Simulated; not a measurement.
The first iterations of a band of C2H6BS (10 atoms, charge 1, multiplicity 1).

Method: RKS r2SCAN-D4/STO-3G.

```yaml
movable_images: 9
climbing_image: yes
spring: 5.0 eV/Å²
optimiser: quadratic models (default)
start_path: IDPP
force_threshold: 0.05 eV/Å
iteration_limit: 60
end_points: relaxed
```

Image 0:

```xyz
10
Properties=species:S:1:pos:R:3
B -0.081 1.144 -1.402
S -1.098 0.501 0.027
C 0.301 -0.072 1.198
C -0.218 -1.171 0.332
H -0.617 1.927 -2.093
H 1.011 0.732 -1.527
H -0.038 -0.020 2.247
H 1.283 0.378 0.976
H -0.927 -1.897 0.765
H 0.384 -1.521 -0.523
```

Image 10:

```xyz
10
Properties=species:S:1:pos:R:3
B -0.083 1.142 -1.403
S -1.099 0.499 0.026
C 0.301 -0.071 1.198
C -0.217 -1.171 0.332
H -0.618 1.928 -2.092
H 1.009 0.730 -1.529
H -0.038 -0.018 2.247
H 1.283 0.379 0.976
H 0.385 -1.520 -0.523
H -0.923 -1.899 0.767
```

| iteration | highest image above the first end (eV) | largest band force component (eV/Å) |
| --- | --- | --- |
| 1 | 6.326 | 6.242 |
| 2 | 3.994 | 3.684 |
| 3 | 2.897 | 2.403 |
| 4 | 2.498 | 1.934 |
| 5 | 2.287 | 1.250 |
| 6 | 2.218 | 0.654 |
| 7 | 2.191 | 0.644 |
| 8 | 2.169 | 0.852 |
| 9 | 2.098 | 0.855 |
| 10 | 2.055 | 1.048 |
| 11 | 1.999 | 0.637 |
| 12 | 1.970 | 0.335 |
| 13 | 1.965 | 0.331 |

Task: Does the band converge within its limit, and where does its top end?

Result: The run converged. It ended after 39 iterations with the highest image 1.965 eV above the first end. The profile has 2 maxima (images 2, 5) with wells between them (image 3): this band takes more than one step, which may be the mechanism or a detour left from its start path. Neighbouring images differ by up to 1.2 eV, so the band resolves the path poorly. A vibrational analysis at the climbing image gives one clearly imaginary mode, 234i cm⁻¹: a first-order saddle point. Limits of this set-up: minimal basis, the dipole of an ion depends on the origin.

Time of the run: 16 min on 1 thread of Intel(R) Xeon(R) Platinum 8259CL CPU @ 2.50GHz (Skylake/Cascade Lake) (shared host), peak memory 0.12 GiB.
